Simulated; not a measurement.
Reactions of FGeH$_{6}$NO$_{2}$Si, SMILES `[OH][GeH2][NH][SiH](O)F`.

Program: an electronic-structure code. Geometries: PBE0-D4/def2-TZVP. ΔE: electronic, gas phase. CBS: MP2 limit from def2 TZ/QZ plus the TZ coupled-cluster correction, frozen cores. This one scheme is used for every species. def2 core potentials past Kr. For Ge, Te outer-core shells are correlated without core-valence functions, which leaves a few kJ/mol of doubt a bond. Scalar relativity is left out up to krypton. Each species was taken in one conformer, which may not be the lowest.

(1) Order these by ΔE at CCSD(T)/CBS, lowest first. (Estimate.)
A. `[OH][GeH2][NH][SiH](O)F` + H₂Te → `[OH][GeH2][TeH]` + `N[SiH](O)F`
B. `[OH][GeH2][NH][SiH](O)F` + `O[Si@H](Cl)C[Si@@H](O)F` → `[OH][GeH2][CH2][SiH](O)F` + `O[Si@H](F)N[Si@H](O)Cl`
C. `[OH][GeH2][NH][SiH](O)F` + `O[SiH]([SiH3])Cl` → `[OH][GeH2][SiH3]` + `O[Si@H](F)N[Si@H](O)Cl`
D. `[OH][GeH2][NH][SiH](O)F` + `N[SiH](O)O` → `[OH][GeH2][NH][SiH](O)O` + `N[SiH](O)F`
E. `[OH][GeH2][NH][SiH](O)F` + `F[SiH2]F` → `[OH][GeH2][F]` + `O[SiH](F)N[SiH2]F`
F. `[OH][GeH2][NH][SiH](O)F` + `F[C@H]1[C@H](F)[C@H]1F` → `O[SiH2][NH][GeH2][OH]` + `F[C@H]1[C@H](F)C1(F)F`
G. `[OH][GeH2][NH][SiH](O)F` + `C=C[SiH2]O` → `C=C[Si@@H](O)[Si@@H](O)F` + `[NH2][GeH2][OH]`
H. `[OH][GeH2][NH][SiH](O)F` + `O[SiH2]F` → `O[SiH](F)F` + `O[SiH2][NH][GeH2][OH]`

Largest T1 diagnostic: 0.012, for `C=C[Si@@H](O)[Si@@H](O)F`.

Answers

(1) C (-62.9 kJ/mol), B (-44.5 kJ/mol), A (-33.3 kJ/mol), D (-3.1 kJ/mol), H (+6.5 kJ/mol), E (+41.4 kJ/mol), G (+121.2 kJ/mol), F (+247.1 kJ/mol).

Wall-clock times of runs on species here (3 to 14 atoms): PBE0-D4/def2-TZVP relaxation (22 runs), 1.4 to 80 s each on 2 to 4 threads, plus one NVIDIA H100 GPU for 8 of the runs; PBE0-D4/def2-TZVP vibrational analysis (14 runs), 1.5 s to 4 min each on 2 to 4 threads. They ran on various AMD EPYC and Arm Neoverse processors (where recorded). Some hosts and some GPUs were shared with other jobs. The program was a development build.
